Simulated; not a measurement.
Cost and result for the atomization energy of CH6BFOSSi (`C[Si](O)(S)BF`) (12 atoms, 11 bonds).

```xyz
12

C     0.943   -0.227   -1.419
Si   -0.259   -0.099   -0.002
O    -1.342   -1.340    0.034
S    -1.223    1.806   -0.302
B     0.606    0.063    1.823
F    -0.075   -0.241    2.915
H     1.684    0.575   -1.374
H     0.429   -0.159   -2.381
H     1.472   -1.183   -1.384
H    -1.954   -1.417   -0.701
H    -1.990    1.710    0.798
H     1.709    0.513    1.993
```

Charge 0, multiplicity 1. All single points use the PBE0-D4/def2-TZVP geometry. It is one conformer, not always the lowest. Program: an electronic-structure code. All runs use 2 threads of an AMD EPYC 7R13 on a shared host and a share of an NVIDIA H100 80 GB. Times are those of one run each, without the atoms' runs, and a repeat can differ threefold. Electronic energies, without spin–orbit coupling; frozen cores. CCSD(T)/CBS adds CCSD(T) − MP2 in def2-TZVPP to the MP2 limit, and its time is that of the two runs behind it. T1 = 0.013. B3LYP takes the VWN-RPA correlation (the form of Gaussian; ORCA's B3LYP/G).

CCSD(T)/CBS is a level of theory with its own doubt, some kJ/mol a heavy atom from the limit and from the frozen cores, so smaller differences don't rank the functionals.

| level | functions | wall time |
| --- | --- | --- |
| PBE0-D4/def2-TZVPP | 292 | 1.7 s |
| PBE-D4/def2-TZVPP (with forces) | 292 | 1.9 s |
| r2SCAN-D4/def2-TZVPP (with forces) | 292 | 2.2 s |
| B3LYP-D4/def2-TZVPP (with forces) | 292 | 2.3 s |
| ωB97X-V/def2-TZVPP | 292 | 2.6 s |
| B2PLYP/def2-TZVPP | 292 | 2.6 s |
| ωB97M-V/def2-TZVPP (with forces) | 292 | 3.1 s |
| MP2/def2-QZVPP | 548 | 3.4 s |
| CCSD(T)/def2-TZVPP | 292 | 4.1 s |
| CCSD(T)/CBS(def2) | – | 7.5 s |

Problem. What atomization energy does each give, and how far from CCSD(T)/CBS? (An estimate is asked.)

Solution. Computed: 
```json
{"level": "PBE0-D4/def2-TZVPP", "atomization (kJ/mol)": "4506.9", "difference from CCSD(T)/CBS": "-6.0", "per bond": "-0.5"}
{"level": "PBE-D4/def2-TZVPP (with forces)", "atomization (kJ/mol)": "4584.5", "difference from CCSD(T)/CBS": "71.6", "per bond": "6.5"}
{"level": "r2SCAN-D4/def2-TZVPP (with forces)", "atomization (kJ/mol)": "4536.9", "difference from CCSD(T)/CBS": "24.0", "per bond": "2.2"}
{"level": "B3LYP-D4/def2-TZVPP (with forces)", "atomization (kJ/mol)": "4501.4", "difference from CCSD(T)/CBS": "-11.5", "per bond": "-1.0"}
{"level": "ωB97X-V/def2-TZVPP", "atomization (kJ/mol)": "4529.1", "difference from CCSD(T)/CBS": "16.2", "per bond": "1.5"}
{"level": "B2PLYP/def2-TZVPP", "atomization (kJ/mol)": "4457.6", "difference from CCSD(T)/CBS": "-55.3", "per bond": "-5.0"}
{"level": "ωB97M-V/def2-TZVPP (with forces)", "atomization (kJ/mol)": "4532.2", "difference from CCSD(T)/CBS": "19.3", "per bond": "1.8"}
{"level": "MP2/def2-QZVPP", "atomization (kJ/mol)": "4558.2", "difference from CCSD(T)/CBS": "45.3", "per bond": "4.1"}
{"level": "CCSD(T)/def2-TZVPP", "atomization (kJ/mol)": "4390.7", "difference from CCSD(T)/CBS": "-122.2", "per bond": "-11.1"}
{"level": "CCSD(T)/CBS(def2)", "atomization (kJ/mol)": "4512.9", "difference from CCSD(T)/CBS": "0.0", "per bond": "0.0"}
```

The D4 term adds +46.6 kJ/mol with B3LYP and +24.7 kJ/mol with PBE0; it sums over pairs of atoms, weighted by their polarisabilities, and B3LYP, whose exchange is more repulsive, gets the larger term. In def2-TZVPP, CCSD(T) changes the Hartree–Fock value by +1046.0 kJ/mol (the triples alone add +65.5 kJ/mol) and MP2 changes it by +1141.1 kJ/mol; breaking electron pairs costs correlation energy, which Hartree–Fock lacks. From PBE to PBE0 (25 % exact exchange), in def2-TZVPP and without D4, the atomization energy moves by −73.4 kJ/mol: exact exchange takes away binding that semilocal exchange gives to molecules.
